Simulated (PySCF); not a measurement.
# Deuteron quadrupole couplings in Au(SPMe3)Me

Compound: Au(SPMe3)Me, C4H12AuPS (singlet state).
Structure used (PBE0-D3(BJ)/def2-SVP), in Å, numbered top down from 1:
```xyz
19
C4H12AuPS angstrom
Au     0.841    1.406   -1.698
S      1.036    1.657    0.730
P      0.010   -0.008    1.135
C      0.772   -1.513    0.474
C     -0.102   -0.243    2.929
C     -1.695    0.013    0.522
H      0.203   -2.406    0.772
H      1.802   -1.576    0.852
H      0.808   -1.424   -0.622
H     -0.660   -1.159    3.172
H      0.915   -0.306    3.343
H     -0.606    0.628    3.370
H     -1.662    0.105   -0.574
H     -2.205    0.896    0.932
H     -2.227   -0.904    0.815
C      0.694    1.227   -3.725
H     -0.357    1.143   -4.046
H      1.240    0.341   -4.089
H      1.129    2.118   -4.207
```

Level: PBE0/pcSseg-1 (def2-TZVP on Au) (PySCF, non-relativistic but for the core potentials past Kr); Q(2H) = 0.00286 b; rigid geometry, the same for H and D, with no vibrational averaging.

Task: Rank these positions by the coupling χzz of a deuteron there, largest first.
A. H7 (hydrogen on carbon)
B. H19 (hydrogen on carbon)
C. H13 (hydrogen on carbon)

Result: B (202 kHz), A (197 kHz), C (191 kHz).

Task: Give the electric field gradient Vzz (the principal value of largest size), its asymmetry and the 2H coupling at each hydrogen.

Result: 
| atom | bonded to | bond length (Å) | Vzz (au) | η | χzz (kHz) |
| --- | --- | --- | --- | --- | --- |
| H7 | C4 | 1.100 | 0.2926 | 0.02 | 197 |
| H8 | C4 | 1.099 | 0.2928 | 0.03 | 197 |
| H9 | C4 | 1.100 | 0.2852 | 0.02 | 192 |
| H10 | C5 | 1.100 | 0.2926 | 0.02 | 197 |
| H11 | C5 | 1.099 | 0.2922 | 0.02 | 196 |
| H12 | C5 | 1.099 | 0.2922 | 0.02 | 196 |
| H13 | C6 | 1.100 | 0.2847 | 0.02 | 191 |
| H14 | C6 | 1.099 | 0.2929 | 0.03 | 197 |
| H15 | C6 | 1.101 | 0.2924 | 0.02 | 196 |
| H17 | C16 | 1.102 | 0.3024 | 0.03 | 203 |
| H18 | C16 | 1.102 | 0.3022 | 0.03 | 203 |
| H19 | C16 | 1.103 | 0.3012 | 0.03 | 202 |

Task: A static deuteron (I = 1) shows a doublet split by (3/2)χ, (3/4)χ(1 + η) and (3/4)χ(1 − η) with the field along z, y and x of the gradient. What are these for H12?

Result: With |χ| = 196.3 kHz and η = 0.023: 295, 151 and 144 kHz, to first order and without motion.

Geometry: PBE0-D3(BJ)/def2-SVP; no solvent, vibrations or thermal averaging. Atoms past krypton carry effective core potentials; spin–orbit coupling is left out. The basis is small and wasn't made for field gradients, so the couplings can be 20 % off.

These values come from a run that also computed NMR shieldings. The run took 2.9 min of wall time (with the writing of density and orbital grids) on one thread of an Intel Xeon at 2.50 GHz, on a shared host, and the process peaked at 1.2 GiB of memory.
